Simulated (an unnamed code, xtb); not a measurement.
Isomers of C3H11N2PSi in order of energy

3 gas-phase structures of C3H11N2PSi, from a drawn sample of its isomers (lower ones may exist). Each was relaxed with GFN2-xTB; where two conformers were screened, the lower at r2SCAN-D4/def2-SVP is listed:

A. `N[Si@]1(P)CCCN1`, a singlet
B. `P[SiH]1NCCCN1`, a singlet
C. `CN1CCN[Si@@H]1P`, a singlet

Question: Estimate their order in r2SCAN-D4/def2-SVP energy at these geometries, lowest first.

Answer: Calculated order at r2SCAN-D4/def2-SVP: A (0.0), B (14.9), C (24.5) kcal/mol.

Energies above the lowest of each column, in kcal/mol; the last columns are at B3LYP/def2-SVP geometries:

```json
{"structure": "A", "GFN2-xTB": "10.5", "HF/STO-3G": "0.0", "r2SCAN-D4/def2-SVP": "0.0", "B3LYP/def2-SVP": "0.0", "CCSD(T)/def2-SVP + ΔMP2/def2-TZVPP": "0.0"}
{"structure": "B", "GFN2-xTB": "0.0", "HF/STO-3G": "11.7", "r2SCAN-D4/def2-SVP": "14.9", "B3LYP/def2-SVP": "11.7", "CCSD(T)/def2-SVP + ΔMP2/def2-TZVPP": "16.6"}
{"structure": "C", "GFN2-xTB": "0.7", "HF/STO-3G": "16.2", "r2SCAN-D4/def2-SVP": "24.5", "B3LYP/def2-SVP": "20.1", "CCSD(T)/def2-SVP + ΔMP2/def2-TZVPP": "25.5"}
```

CCSD(T)/def2-SVP + ΔMP2/def2-TZVPP puts A lowest; GFN2-xTB picks B. Flexible structures stand in one conformer each, not always the lowest. The ΔMP2 step shifts differences by up to 4.9 kcal/mol, which makes them less sure. ΔMP2 is the change of the MP2 energy from the smaller to the larger basis.

Programs: unnamed code, xtb 6.7.1.

Wall-clock times with 18 atoms in the input: unnamed code (15 runs), 0.22 to 52 s each. They ran on 4 threads of Arm Neoverse V2. Each time covers all that its run computed. The hosts were shared, so the times are rough. The unnamed code was a development build.
